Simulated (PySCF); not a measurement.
C10H8S, SMILES c1ccc(-c2cccs2)cc1. Atoms are numbered in the order given.

```xyz
19

C      0.0818    -3.5096     0.0000
C      1.2352    -2.7195     0.0000
C      1.1372    -1.3285     0.0000
C     -0.1182    -0.6868     0.0000
C     -0.2335     0.7728     0.0000
C     -1.3755     1.5588     0.0000
C     -1.1065     2.9526     0.0000
C      0.2410     3.2313     0.0000
S      1.1835     1.7917     0.0000
C     -1.2724    -1.4980     0.0000
C     -1.1715    -2.8882     0.0000
H      0.1583    -4.6004     0.0000
H      2.2229    -3.1896     0.0000
H      2.0522    -0.7281     0.0000
H     -2.3844     1.1430     0.0000
H     -1.8787     3.7245     0.0000
H      0.7334     4.2038     0.0000
H     -2.2620    -1.0349     0.0000
H     -2.0830    -3.4932     0.0000
```

Geometry: r2SCAN-D4/def2-SVP. A frequency run showed that this geometry is not a minimum. The values are those of a single conformer.

These are PBE/def2-SVP (PySCF) values and carry that method's errors.

ESP charges are fitted to the potential on shells at 1.4 to 2.0 van der Waals radii. Atomic charges (e):

| atom | ESP fit | Mulliken | Löwdin | IAO | meta-Löwdin |
|---|---|---|---|---|---|
| C1 | -0.18 | 0.01 | -0.03 | -0.15 | -0.11 |
| C2 | -0.09 | 0.01 | -0.03 | -0.14 | -0.10 |
| C3 | -0.16 | -0.05 | -0.03 | -0.15 | -0.11 |
| C4 | 0.19 | 0.14 | -0.04 | 0.00 | 0.01 |
| C5 | (withheld) | -0.13 | -0.18 | -0.14 | -0.11 |
| C6 | (withheld) | 0.01 | -0.07 | -0.18 | -0.14 |
| C7 | (withheld) | 0.03 | -0.07 | -0.17 | -0.13 |
| C8 | -0.12 | -0.08 | -0.20 | -0.31 | -0.24 |
| S9 | 0.00 | 0.10 | 0.44 | 0.33 | 0.25 |
| C10 | -0.24 | -0.04 | -0.02 | -0.14 | -0.11 |
| C11 | -0.05 | 0.01 | -0.03 | -0.14 | -0.10 |
| H12 | 0.13 | -0.01 | 0.03 | 0.14 | 0.11 |
| H13 | 0.12 | -0.01 | 0.03 | 0.15 | 0.11 |
| H14 | (withheld) | -0.01 | 0.02 | 0.14 | 0.10 |
| H15 | (withheld) | -0.01 | 0.03 | 0.15 | 0.11 |
| H16 | (withheld) | 0.00 | 0.03 | 0.15 | 0.12 |
| H17 | (withheld) | 0.04 | 0.03 | 0.16 | 0.13 |
| H18 | (withheld) | -0.02 | 0.03 | 0.14 | 0.10 |
| H19 | 0.11 | -0.01 | 0.03 | 0.14 | 0.11 |

Task: What belongs in the gaps? (Estimate from the structure and the level; the computed values follow.)

Result: 
- C5, ESP fit: -0.11
- C6, ESP fit: -0.04
- C7, ESP fit: -0.28
- H14, ESP fit: 0.13
- H15, ESP fit: 0.12
- H16, ESP fit: 0.17
- H17, ESP fit: 0.17
- H18, ESP fit: 0.14

Computed Mayer and Wiberg (Löwdin basis) orders of the bonds:
| bond | Mayer | Wiberg |
|---|---|---|
| C1–C2 | 1.37 | 1.46 |
| C2–C3 | 1.40 | 1.48 |
| C3–C4 | 1.33 | 1.38 |
| C4–C5 | 1.10 | 1.14 |
| C5–C6 | 1.50 | 1.54 |
| C6–C7 | 1.27 | 1.34 |
| C7–C8 | 1.52 | 1.62 |
| C5–S9 | 1.14 | 1.27 |
| C8–S9 | 1.17 | 1.34 |
| C4–C10 | 1.35 | 1.37 |
| C1–C11 | 1.37 | 1.45 |
| C10–C11 | 1.40 | 1.49 |
| C1–H12 | 0.98 | 0.93 |
| C2–H13 | 0.97 | 0.93 |
| C3–H14 | 0.97 | 0.92 |
| C6–H15 | 0.97 | 0.93 |
| C7–H16 | 0.98 | 0.93 |
| C8–H17 | 0.96 | 0.96 |
| C10–H18 | 0.97 | 0.92 |
| C11–H19 | 0.97 | 0.93 |
